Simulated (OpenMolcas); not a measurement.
Pa3+ with its 8 nearest fluoride ions at 2.44 Å, on the Ca site of CaF2 (a = 5.46294 Å, distance in the model lattice 2.366 Å). The rest of the host is ab initio model potentials to 7.6 Å and point charges beyond; the distance is set by hand and nothing relaxes, and no local charge compensation is placed. Ligand basis ANO-RCC-VDZP.
```
Pa    0.0000    0.0000    0.0000
F     1.4087    1.4087    1.4087
F     1.4087    1.4087   -1.4087
F     1.4087   -1.4087    1.4087
F     1.4087   -1.4087   -1.4087
F    -1.4087    1.4087    1.4087
F    -1.4087    1.4087   -1.4087
F    -1.4087   -1.4087    1.4087
F    -1.4087   -1.4087   -1.4087
```

```json
{
  "Program": "OpenMolcas",
  "Method": "CASSCF",
  "Basis": "ANO-RCC-VDZP [8s7p5d3f1g]",
  "Scalar Hamiltonian": "DKH2, point nucleus",
  "Active space": "2 electrons in 7 orbitals (5f)",
  "State averaging": "2S+1 = 3 even, 21 roots; 2S+1 = 1 even, 28 roots kept (CI in the orbitals of an earlier block)",
  "Spin-orbit coupling": "RASSI with atomic mean-field integrals over the reference wave functions"
}
```

Task: What is the spin-free ground state (labels of O, the rotations of Oh)?

Result: 3T1, 3-fold in its orbital part, 100 % from free-ion H terms; it has the highest spin that f2 allows.

Task: Where is the first state of the same spin?

Result: 3E at 50.1 cm-1 above the ground state.

Task: What are the lowest two levels with spin-orbit coupling?

Result: A 3-fold level T2, then a 3-fold level T1 1230 cm-1 above it. Their leading multiplicities are 3 (93 %) and 3 (93 %).

Task: What is χT at 300 K, and how does it compare with the textbook value?

Result: Hund's rules give f2 the level 3H4 with g = 0.800, so an isolated free-ion multiplet has χT = g² J(J+1) / 8 = 1.600 cm3 K/mol. The computed 1.093 at 300 K differs by -32 %, through the field's splitting, the mixing of terms and any other multiplet in reach.

Without dynamic correlation the ligand-field splitting of an f shell can come out too small, at times by half. No measured value stands beside these numbers; the geometry was set by hand and not optimised.

Run time: the OpenMolcas run behind this (21 atoms in its input) took 36 s of wall time on one thread of Arm Neoverse V2. Launch command: `OMP_NUM_THREADS=1 MOLCAS_MEM=2457 MOLCAS_PROJECT=a pymolcas a.inp > a.log`. The machine was shared, so the time is rough.
